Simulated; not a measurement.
## Nudged elastic band run: CH4AlFO2

Input file:

```yaml
crystal:
  periodic: [false, false, false]
  atoms:
    - { symbol: C, position_ang: [0.180772, -1.546778, -0.569578] }
    - { symbol: O, position_ang: [0.604718, -0.215441, -0.552368] }
    - { symbol: Al, position_ang: [0.23872, 1.261522, 0.155155] }
    - { symbol: O, position_ang: [-1.029378, 1.430321, 1.263621] }
    - { symbol: F, position_ang: [1.166907, 2.57057, -0.26713] }
    - { symbol: H, position_ang: [0.980897, -2.212664, -0.198004] }
    - { symbol: H, position_ang: [-0.057495, -1.862161, -1.601524] }
    - { symbol: H, position_ang: [-0.717678, -1.720788, 0.051741] }
    - { symbol: H, position_ang: [-1.278964, 2.24912, 1.700985] }
basis:
  gaussian: { orbitals: def2-SVP }
hamiltonian:
  xc: b3lyp
neb:
  order_check: false
  images: 7
  f_tol: 0.03
  max_iterations: 60
  final_atoms:
    - { symbol: C, position_ang: [-0.21738631, -0.92633394, -0.8555047] }
    - { symbol: O, position_ang: [1.02003144, -0.80578007, 0.05056518] }
    - { symbol: Al, position_ang: [-0.03748436, 0.83300689, -0.07606356] }
    - { symbol: O, position_ang: [-0.88302216, 1.16264218, 1.36810669] }
    - { symbol: F, position_ang: [0.81499267, 2.06173871, -0.82134696] }
    - { symbol: H, position_ang: [1.04504595, -1.4693917, 0.75515973] }
    - { symbol: H, position_ang: [0.12471525, -1.25747359, -1.84393794] }
    - { symbol: H, position_ang: [-0.91832834, -1.65206595, -0.41999986] }
    - { symbol: H, position_ang: [-0.86006514, 2.00735846, 1.82591941] }
  initial_path:
    images:
      - { positions_ang: [[0.180772, -1.546778, -0.569578], [0.604718, -0.215441, -0.552368], [0.23872, 1.261522, 0.155155], [-1.029378, 1.430321, 1.263621], [1.166907, 2.57057, -0.26713], [0.980897, -2.212664, -0.198004], [-0.057495, -1.862161, -1.601524], [-0.717678, -1.720788, 0.051741], [-1.278964, 2.24912, 1.700985]] }
      - { positions_ang: [[0.14070366, -1.52580239, -0.5754782], [0.68236435, -0.33801939, -0.37538107], [0.27296654, 1.21623994, 0.18161281], [-0.92401943, 1.4810302, 1.35663699], [1.11482087, 2.4898969, -0.44799457], [1.0014622, -2.14683179, -0.16237293], [-0.05699786, -1.65302998, -1.61094174], [-0.78521067, -1.63591044, 0.00790824], [-1.35759067, 2.06612795, 1.60890848]] }
      - { positions_ang: [[0.10063531, -1.50482677, -0.58137839], [0.7600107, -0.46059778, -0.19839414], [0.30721309, 1.17095789, 0.20807062], [-0.81866085, 1.5317394, 1.44965297], [1.06273475, 2.4092238, -0.62885915], [1.0220274, -2.08099959, -0.12674185], [-0.05650071, -1.44389896, -1.62035949], [-0.85274334, -1.55103288, -0.03592453], [-1.43621734, 1.8831359, 1.51683195]] }
      - { positions_ang: [[0.06056697, -1.48385116, -0.58727859], [0.83765705, -0.58317618, -0.02140721], [0.34145963, 1.12567583, 0.23452844], [-0.71330228, 1.58244859, 1.54266896], [1.01064862, 2.32855071, -0.80972372], [1.0425926, -2.01516738, -0.09111078], [-0.05600357, -1.23476794, -1.62977723], [-0.92027601, -1.46615533, -0.07975729], [-1.51484401, 1.70014385, 1.42475543]] }
      - { positions_ang: [[0.02049862, -1.46287555, -0.59317878], [0.91530339, -0.70575457, 0.15557972], [0.37570618, 1.08039378, 0.26098625], [-0.60794371, 1.63315779, 1.63568494], [0.95856249, 2.24787761, -0.9905883], [1.0631578, -1.94933518, -0.05547971], [-0.05550642, -1.02563692, -1.63919497], [-0.98780868, -1.38127777, -0.12359005], [-1.59347068, 1.5171518, 1.33267891]] }
      - { positions_ang: [[-0.03897261, -1.32874015, -0.65876026], [0.94148541, -0.73076094, 0.12932608], [0.27240854, 1.01854706, 0.1767238], [-0.67671332, 1.51552889, 1.56879038], [0.92267003, 2.20134288, -0.94827796], [1.05862984, -1.82934931, 0.14718015], [-0.010451, -1.08359609, -1.69038072], [-0.97043859, -1.44897481, -0.19769251], [-1.4101193, 1.63970347, 1.45598903]] }
      - { positions_ang: [[-0.09844384, -1.19460474, -0.72434174], [0.96766742, -0.75576732, 0.10307245], [0.16911091, 0.95670034, 0.09246134], [-0.74548293, 1.39789999, 1.50189582], [0.88677758, 2.15480816, -0.90596763], [1.05410187, -1.70936344, 0.34984001], [0.03460442, -1.14155526, -1.74156646], [-0.95306851, -1.51667186, -0.27179496], [-1.22676791, 1.76225513, 1.57929916]] }
      - { positions_ang: [[-0.15791508, -1.06046934, -0.78992322], [0.99384943, -0.78077369, 0.07681882], [0.06581327, 0.89485361, 0.00819889], [-0.81425255, 1.28027108, 1.43500126], [0.85088512, 2.10827344, -0.86365729], [1.04957391, -1.58937757, 0.55249987], [0.07965984, -1.19951443, -1.7927522], [-0.93569842, -1.58436891, -0.34589741], [-1.04341653, 1.8848068, 1.70260928]] }
      - { positions_ang: [[-0.21738631, -0.92633394, -0.8555047], [1.02003144, -0.80578007, 0.05056518], [-0.03748436, 0.83300689, -0.07606356], [-0.88302216, 1.16264218, 1.36810669], [0.81499267, 2.06173871, -0.82134696], [1.04504595, -1.4693917, 0.75515973], [0.12471525, -1.25747359, -1.84393794], [-0.91832834, -1.65206595, -0.41999986], [-0.86006514, 2.00735846, 1.82591941]] }
```

Command:

```bash
$ dft run input.yaml --threads 2 --pin off --max-ram 3072MiB --backend cpu --events-out ev --progress --plain --runs-dir out
```

Output, in part (warnings, iteration lines, the closing report on the highest movable image, with atoms numbered from 0):

```
NEB end point (image 0): max|allowed force component| = 1.328e-2 eV/Å (the criterion of neb.relax_end_points is 1.000e-2)
NEB end point (image 8): max|allowed force component| = 1.350e-2 eV/Å (the criterion of neb.relax_end_points is 1.000e-2)
NEB iter   1: max|band force component| = 6.226e1 eV/Å  barrier→ = 12.5905 eV  barrier← = 11.2189 eV  Δτ_max = 0.2000 Å  (234 SCF iters)
NEB iter   2: max|band force component| = 4.312e1 eV/Å  barrier→ = 8.4368 eV  barrier← = 7.0652 eV  Δτ_max = 0.2000 Å  (230 SCF iters)
NEB iter   3: max|band force component| = 6.577e0 eV/Å  barrier→ = 3.5209 eV  barrier← = 2.1492 eV  Δτ_max = 0.1965 Å  (213 SCF iters)
NEB iter   4: max|band force component| = 4.712e0 eV/Å  barrier→ = 2.8734 eV  barrier← = 1.5018 eV  Δτ_max = 0.1853 Å  (205 SCF iters)
NEB iter   5: max|band force component| = 2.668e0 eV/Å  barrier→ = 2.8443 eV  barrier← = 1.4727 eV  Δτ_max = 0.2000 Å  (202 SCF iters)
NEB iter   6: max|band force component| = 1.817e0 eV/Å  barrier→ = 2.8120 eV  barrier← = 1.4404 eV  Δτ_max = 0.1963 Å  (199 SCF iters)
NEB iter   7: max|band force component| = 1.279e0 eV/Å  barrier→ = 2.9453 eV  barrier← = 1.5736 eV  Δτ_max = 0.1987 Å  (192 SCF iters)
NEB iter   8: max|band force component| = 1.751e0 eV/Å  barrier→ = 2.9259 eV  barrier← = 1.5542 eV  Δτ_max = 0.1004 Å  (197 SCF iters)
NEB iter   9: max|band force component| = 1.152e0 eV/Å  barrier→ = 2.7922 eV  barrier← = 1.4206 eV  Δτ_max = 0.0998 Å  (194 SCF iters)
NEB iter  10: max|band force component| = 7.365e-1 eV/Å  barrier→ = 2.5910 eV  barrier← = 1.2194 eV  Δτ_max = 0.0986 Å  (194 SCF iters)
NEB iter  11: max|band force component| = 2.467e0 eV/Å  barrier→ = 2.4048 eV  barrier← = 1.0332 eV  CI = image 5  Δτ_max = 0.2000 Å  (192 SCF iters)
NEB iter  12: max|band force component| = 2.378e0 eV/Å  barrier→ = 2.4852 eV  barrier← = 1.1136 eV  CI = image 5  Δτ_max = 0.2000 Å  (194 SCF iters)
NEB iter  13: max|band force component| = 3.323e0 eV/Å  barrier→ = 2.7689 eV  barrier← = 1.3973 eV  CI = image 5  Δτ_max = 0.1995 Å  (199 SCF iters)
NEB iter  14: max|band force component| = 3.529e0 eV/Å  barrier→ = 3.7190 eV  barrier← = 2.3474 eV  CI = image 5  Δτ_max = 0.2000 Å  (200 SCF iters)
NEB iter  15: max|band force component| = 2.179e0 eV/Å  barrier→ = 3.4637 eV  barrier← = 2.0921 eV  CI = image 5  Δτ_max = 0.1979 Å  (195 SCF iters)
NEB iter  16: max|band force component| = 2.362e0 eV/Å  barrier→ = 3.7420 eV  barrier← = 2.3704 eV  CI = image 5  Δτ_max = 0.1980 Å  (204 SCF iters)
NEB iter  17: max|band force component| = 3.605e0 eV/Å  barrier→ = 3.8743 eV  barrier← = 2.5027 eV  CI = image 5  Δτ_max = 0.0989 Å  (199 SCF iters)
NEB iter  18: max|band force component| = 1.215e0 eV/Å  barrier→ = 3.6839 eV  barrier← = 2.3123 eV  CI = image 5  Δτ_max = 0.1703 Å  (201 SCF iters)
NEB iter  19: max|band force component| = 6.998e-1 eV/Å  barrier→ = 3.6028 eV  barrier← = 2.2312 eV  CI = image 5  Δτ_max = 0.1992 Å  (191 SCF iters)
NEB iter  20: max|band force component| = 5.985e-1 eV/Å  barrier→ = 3.5651 eV  barrier← = 2.1935 eV  CI = image 5  Δτ_max = 0.1997 Å  (193 SCF iters)
NEB iter  21: max|band force component| = 1.092e0 eV/Å  barrier→ = 3.5600 eV  barrier← = 2.1883 eV  CI = image 5  Δτ_max = 0.1007 Å  (210 SCF iters)
NEB iter  22: max|band force component| = 4.061e-1 eV/Å  barrier→ = 3.5576 eV  barrier← = 2.1860 eV  CI = image 5  Δτ_max = 0.1514 Å  (197 SCF iters)
NEB iter  23: max|band force component| = 1.334e-1 eV/Å  barrier→ = 3.5565 eV  barrier← = 2.1848 eV  CI = image 5  Δτ_max = 0.0535 Å  (197 SCF iters)
NEB iter  24: max|band force component| = 1.446e-1 eV/Å  barrier→ = 3.5558 eV  barrier← = 2.1841 eV  CI = image 5  Δτ_max = 0.0267 Å  (197 SCF iters)
NEB iter  25: max|band force component| = 9.654e-2 eV/Å  barrier→ = 3.5553 eV  barrier← = 2.1837 eV  CI = image 5  Δτ_max = 0.0267 Å  (194 SCF iters)
NEB iter  26: max|band force component| = 7.399e-2 eV/Å  barrier→ = 3.5550 eV  barrier← = 2.1834 eV  CI = image 5  Δτ_max = 0.0266 Å  (201 SCF iters)
NEB iter  27: max|band force component| = 5.585e-2 eV/Å  barrier→ = 3.5548 eV  barrier← = 2.1832 eV  CI = image 5  Δτ_max = 0.0206 Å  (198 SCF iters)
NEB iter  28: max|band force component| = 8.248e-2 eV/Å  barrier→ = 3.5547 eV  barrier← = 2.1831 eV  CI = image 5  Δτ_max = 0.0104 Å  (203 SCF iters)
NEB iter  29: max|band force component| = 2.824e-2 eV/Å  barrier→ = 3.5547 eV  barrier← = 2.1831 eV  CI = image 5  Δτ_max = 0.0000 Å  (356 SCF iters)
Total energy: -14503.41566574 eV, -532.9906949479 hartree
Atom 0 at    -0.064540    -1.078579    -0.628879 Å, force     0.001522    -0.005856     0.000045 eV/Å
Atom 1 at     1.173287    -0.651376     0.378450 Å, force    -0.003338    -0.002252    -0.002338 eV/Å
Atom 2 at     0.127049     0.786479     0.127741 Å, force    -0.000413     0.001052     0.003895 eV/Å
Atom 3 at    -0.898057     1.228875     1.410279 Å, force     0.001901     0.002148    -0.003870 eV/Å
Atom 4 at     0.729407     1.948989    -0.906539 Å, force     0.000668    -0.000113    -0.001182 eV/Å
Atom 5 at     0.879908    -1.715939    -0.159057 Å, force     0.000812     0.004768     0.001309 eV/Å
Atom 6 at     0.203240    -1.103679    -1.688128 Å, force    -0.000289     0.000968     0.000068 eV/Å
Atom 7 at    -0.890140    -1.595007    -0.132159 Å, force    -0.000116     0.000961    -0.000362 eV/Å
Atom 8 at    -1.171655     2.133938     1.581190 Å, force    -0.000748    -0.001676     0.002436 eV/Å
Dipole moment:    -0.225502    -0.356387    -0.105286 e Å
```

It converged. Neighbouring images differ by up to 2.8 eV, so the band resolves the path poorly. A vibrational analysis at the climbing image gives one clearly imaginary mode, 1636i cm⁻¹: a first-order saddle point. The orbitals stay closed-shell, which can raise the energy where a bond breaks towards radicals; this wasn't checked here.

Final band (atoms are numbered from 1 in the order of the input):

```json
{"image": "0", "path coordinate (Å)": "0.00", "energy (kJ/mol)": "0.0", "C1–H6 (Å)": "1.11", "C1–Al3 (Å)": "2.90", "O2–H6 (Å)": "2.06"}
{"image": "1", "path coordinate (Å)": "0.77", "energy (kJ/mol)": "2.1", "C1–H6 (Å)": "1.11", "C1–Al3 (Å)": "2.99", "O2–H6 (Å)": "2.06"}
{"image": "2", "path coordinate (Å)": "1.54", "energy (kJ/mol)": "4.3", "C1–H6 (Å)": "1.10", "C1–Al3 (Å)": "2.97", "O2–H6 (Å)": "2.06"}
{"image": "3", "path coordinate (Å)": "2.31", "energy (kJ/mol)": "11.2", "C1–H6 (Å)": "1.10", "C1–Al3 (Å)": "2.81", "O2–H6 (Å)": "2.06"}
{"image": "4", "path coordinate (Å)": "3.09", "energy (kJ/mol)": "69.6", "C1–H6 (Å)": "1.07", "C1–Al3 (Å)": "2.43", "O2–H6 (Å)": "1.86"}
{"image": "5", "path coordinate (Å)": "3.86", "energy (kJ/mol)": "343.0", "C1–H6 (Å)": "1.23", "C1–Al3 (Å)": "2.02", "O2–H6 (Å)": "1.23"}
{"image": "6", "path coordinate (Å)": "4.42", "energy (kJ/mol)": "190.0", "C1–H6 (Å)": "1.80", "C1–Al3 (Å)": "1.90", "O2–H6 (Å)": "0.96"}
{"image": "7", "path coordinate (Å)": "4.97", "energy (kJ/mol)": "135.5", "C1–H6 (Å)": "2.12", "C1–Al3 (Å)": "1.94", "O2–H6 (Å)": "0.97"}
{"image": "8", "path coordinate (Å)": "5.52", "energy (kJ/mol)": "132.3", "C1–H6 (Å)": "2.12", "C1–Al3 (Å)": "1.93", "O2–H6 (Å)": "0.97"}
```

Run time: 7.3 min on 2 threads of Arm Neoverse V1, on a shared host, peak memory 0.19 GiB.
